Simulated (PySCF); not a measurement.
The numbers are results of PBE-D3(BJ)/def2-TZVP // B3LYP-D3(BJ)/def2-SVP (PySCF), not measurements. Isolated molecules, 0 K electronic values unless said otherwise. Excitations are Tamm–Dancoff values on a coarser integration grid. The basis has no diffuse functions, so Rydberg states are missing or too high.

Reference species: [In(CH3)3(NH3)] (neutral, multiplicity 1).

```json
{
 "HOMO": "-5.27 eV",
 "S1 excitation (TDA)": "4.36 eV",
 "HOMO–LUMO gap": "4.32 eV",
 "S1 oscillator strength": "0.006"
}
```

After one change: the HOMO falls by 0.04 eV; the S1 excitation (TDA) decreases by 0.92 eV; the HOMO–LUMO gap falls by 0.88 eV; the S1 oscillator strength is nearly the same.

What was changed between the two runs? The new species is one of these.
A) [In(CH3)3(NCH)]
B) [In(CH3)3(O(CH3)2)]
C) [In(CH3)3(H2O)]
D) [In(CH3)3(CH3CN)]

A, [In(CH3)3(NCH)]
